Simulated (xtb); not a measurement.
Here is a job for xtb.
```
$ xtb mol.xyz --gfn 2 --chrg 2 --uhf 1 --json

# file mol.xyz
7

Si    -1.70101792     0.20606523    -0.02216430
Ge     0.81377401    -0.09832460     0.01055288
H     -2.07791822    -0.81651930    -1.00525857
H     -1.79247615     1.60745529    -0.45097205
H     -2.02047103    -0.08304064     1.38091505
H      1.69192365    -1.32782332     0.38792457
H      1.97242415     0.88140175    -0.34000111
```

**Question.** What does this run give for the total energy, partial charges in atom order?

**Answer.** 
```
Item                                                                                     Value
-----------------------------  ---------------------------------------------------------------
total energy                                                                      -5.038359 Ha
partial charges in atom order  Si1 0.62, Ge2 0.41, H3 0.16, H4 0.16, H5 0.16, H6 0.24, H7 0.24
```
